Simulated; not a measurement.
`CC(C)[O][AlH2]` + `OBS` → `COBS` + `CC[O][AlH2]`  (substitution at a C–C bond)

Computed with an electronic-structure code on PBE0-D4/def2-TZVP structures; ΔE is electronic, products minus reactants. CBS: MP2 limit from def2 TZ/QZ plus the TZ coupled-cluster correction, frozen cores. Functionals use def2-TZVPP. One conformer a species, not always the lowest.

| species | PBE-QIDH energy (Eh) |
| --- | --- |
| `CC(C)[O][AlH2]` | -437.04985 |
| `OBS` | -499.84450 |
| `COBS` | -539.09921 |
| `CC[O][AlH2]` | -397.77096 |

(1) Work out ΔE.

Largest T1 diagnostic among the species: 0.013.

## Answers

(1) ΔE = (-539.09921) + (-397.77096) − (-437.04985) − (-499.84450) = 0.02418 Eh = +63.5 kJ/mol. CCSD(T)/CBS gives +64.3 kJ/mol.

Leaving LDA and LC-ωPBE aside and taking each functional with its dispersion term where it has one, the values, not all of them listed here, spread over 10.7 kJ/mol, from BLYP-D4 to r2SCAN0-D4. LDA lies +9.6 kJ/mol from PBE without D4. In def2-TZVPP, CCSD(T) changes the Hartree–Fock value by +14.5 kJ/mol (the triples alone add +1.5 kJ/mol) and MP2 changes it by +19.6 kJ/mol. At CCSD(T), def2-SVP lies −4.8 kJ/mol from the extrapolated value and def2-TZVPP −2.3 kJ/mol.

Wall times of runs on species here (6 to 14 atoms): BLYP-D4/def2-TZVPP single point (4 runs), 0.75 to 3.1 s each; PBE0-D4/def2-TZVP vibrational analysis (4 runs), 20 s to 4.1 min each. They ran on 2 to 4 threads of Arm Neoverse V1 (where recorded). Some hosts were shared, so the times are rough. The program was a development build.
